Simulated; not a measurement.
trans-PdH2(CNMe)2 (C4H8N2Pd). Total charge 0; singlet. Geometry PBE-D4/def2-SVP.

```xyz
15

Pd   -0.001    0.000    0.001
H     0.019   -1.093   -1.228
C     0.127   -1.434    1.281
N     0.206   -2.314    2.066
C     0.304   -3.360    3.002
H     0.971   -4.162    2.622
H    -0.697   -3.800    3.191
H     0.711   -2.988    3.965
H    -0.020    1.094    1.229
C    -0.128    1.435   -1.280
N    -0.207    2.315   -2.066
C    -0.304    3.360   -3.002
H     0.707    3.739   -3.259
H    -0.898    4.201   -2.588
H    -0.792    3.006   -3.934
```

In the def2 sets Pd takes a core potential, while STO-3G treats all electrons; there is no spin–orbit coupling.

Question: Estimate the orbital energies around the gap (eV) with HF/STO-3G, PBE-D4/def2-TZVP, r2SCAN-D4/def2-TZVPD, PBE0-D4/def2-TZVP, PBE0-D4/def2-TZVPD.

Answer: 
| orbital | HF/STO-3G | PBE-D4/def2-TZVP | r2SCAN-D4/def2-TZVPD | PBE0-D4/def2-TZVP | PBE0-D4/def2-TZVPD |
| --- | --- | --- | --- | --- | --- |
| HOMO−13 | -16.72 | -11.77 | -12.21 | -13.47 | -13.48 |
| HOMO−12 | -16.71 | -11.76 | -12.21 | -13.46 | -13.47 |
| HOMO−11 | -15.26 | -11.75 | -12.20 | -13.46 | -13.47 |
| HOMO−10 | -12.85 | -8.97 | -9.47 | -10.60 | -10.62 |
| HOMO−9 | -12.12 | -8.83 | -9.16 | -10.36 | -10.37 |
| HOMO−8 | -12.08 | -8.80 | -9.12 | -10.30 | -10.31 |
| HOMO−7 | -11.97 | -8.61 | -8.97 | -10.01 | -10.02 |
| HOMO−6 | -11.84 | -8.55 | -8.86 | -9.97 | -9.99 |
| HOMO−5 | -8.91 | -8.54 | -8.84 | -9.96 | -9.98 |
| HOMO−4 | -6.66 | -6.50 | -6.76 | -7.93 | -7.95 |
| HOMO−3 | -6.20 | -6.19 | -6.40 | -7.55 | -7.57 |
| HOMO−2 | -5.38 | -5.71 | -5.99 | -7.36 | -7.39 |
| HOMO−1 | -5.36 | -5.12 | -5.36 | -6.52 | -6.54 |
| HOMO | -4.72 | -4.93 | -5.18 | -5.86 | -5.88 |
| LUMO | 5.55 | -1.77 | -1.62 | -0.90 | -0.92 |
| LUMO+1 | 8.24 | -0.57 | -0.33 | 0.49 | 0.09 |
| LUMO+2 | 8.84 | -0.25 | -0.01 | 0.73 | 0.10 |
| LUMO+3 | 8.94 | -0.23 | 0.01 | 0.74 | 0.45 |
| LUMO+4 | 11.62 | -0.12 | 0.04 | 0.78 | 0.71 |
| LUMO+5 | 12.59 | 0.02 | 0.37 | 0.85 | 0.78 |

Time and hardware: 5 timed runs behind this (inputs of 15 atoms) took 0.9 to 8 s of wall time each (median 7 s), on 4 threads of Intel Xeon Platinum 8259CL. For example: PBE-D4/def2-TZVP single point, 3.8 s; PBE0-D4/def2-TZVPD single point, 7 s; r2SCAN-D4/def2-TZVPD single point, 7 s; PBE0-D4/def2-TZVP single point, 8 s. Launch command: `dft run in.yaml --threads 4 --pin off --events-out ev --progress --plain --max-ram 8704MiB`. Each time covers all that its run computed. The hosts were shared, and the program was a development build.
